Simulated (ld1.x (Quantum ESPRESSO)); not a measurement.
## PBE ultrasoft dataset for europium (Eu), scalar-relativistic all-electron reference.

Input for ld1.x (Quantum ESPRESSO) 7.5:

```
&input
   title='Eu', zed=63., rel=1, dft='PBE', iswitch=3,
   config='[Xe] 4f6 5d1 6s1.5 6p0',
   nld=3, rlderiv=2.50, eminld=-6.0, emaxld=5.0, deld=0.02
 /
 &inputp
   pseudotype=3, tm=.true., lloc=-2, rcloc=0.60,
   nlcc=.true., new_core_ps=.true., rcore=0.65,
   file_pseudopw='Eu.UPF', file_wfcaegen='ae.wfc', file_wfcncgen='nc.wfc', file_beta='beta', file_chi='chi', file_wfcusgen='us.wfc'
 /
6
5S  1  0   2.00   0.00  1.75  2.30  0.0
6S  2  0   1.50   0.00  1.75  2.30  0.0
5P  2  1   6.00   0.00  0.45  0.65  0.0
6P  3  1   0.00   0.00  0.45  0.65  0.0
5D  3  2   1.00   0.00  1.65  2.15  0.0
5D  3  2   0.00   0.45  1.65  2.15  0.0
 &test
   configts(1)='5s2 5p6 5d1 6s1.5 6p0'
 /
```

Command:

```bash
ld1.x < Eu.in > Eu.out
```

Resulting log (shortened: banner, matrices, multipoles, cross overlaps and the repeated all-electron block are left out):

```
[... start of the log left out ...]

      Wfc   5P  rcut= 0.452  Using Troullier-Martins method
      Wfc-us  5P rcutus= 0.642  Estimated cut-off energy=   239.00 Ry

      Wfc   6P  rcut= 0.452  Using Troullier-Martins method
      Wfc-us  6P rcutus= 0.642  Estimated cut-off energy=   246.14 Ry

      Wfc   5D  rcut= 1.660  Using Troullier-Martins method
      Wfc-us  5D rcutus= 2.132  Estimated cut-off energy=    24.60 Ry

      Wfc   5D  rcut= 1.660  Using Troullier-Martins method
      Wfc-us  5D rcutus= 2.132  Estimated cut-off energy=    26.68 Ry

       Warning: n=2, l=1 expected 0 nodes, found 1
       Setting wfc to zero for this iteration
       (This warning will only be printed once per wavefunction)

       Zero norm: self consistency problem; state:  2 (l=  1, j=0.0)

     ------------------- End of pseudopotential generation -------------------

     Computing logarithmic derivative in   2.49212

       Warning: n=1, l=0 expected 0 nodes, found 1
       Setting wfc to zero for this iteration
       (This warning will only be printed once per wavefunction)

       Zero norm: self consistency problem; state:  1 (l=  0, j=0.0)
       Zero norm: self consistency problem; state:  2 (l=  1, j=0.0)

 %%%%%%%%%%%%%%%%%%%%%%%%%%%%%%%%%%%%%%%%%%%%%%%%%%%%%%%%%%%%%%%%%%%%%%%%%%%%%%
     Error in routine chargeps (1):
     negative rho
 %%%%%%%%%%%%%%%%%%%%%%%%%%%%%%%%%%%%%%%%%%%%%%%%%%%%%%%%%%%%%%%%%%%%%%%%%%%%%%

     stopping ...
```

The run stopped because the pseudo-density turned negative during the self-consistent test, most likely because a state had been found with a wrong node count and its wave set to zero before.

The run took about 1.3 s on one core of a shared server CPU.
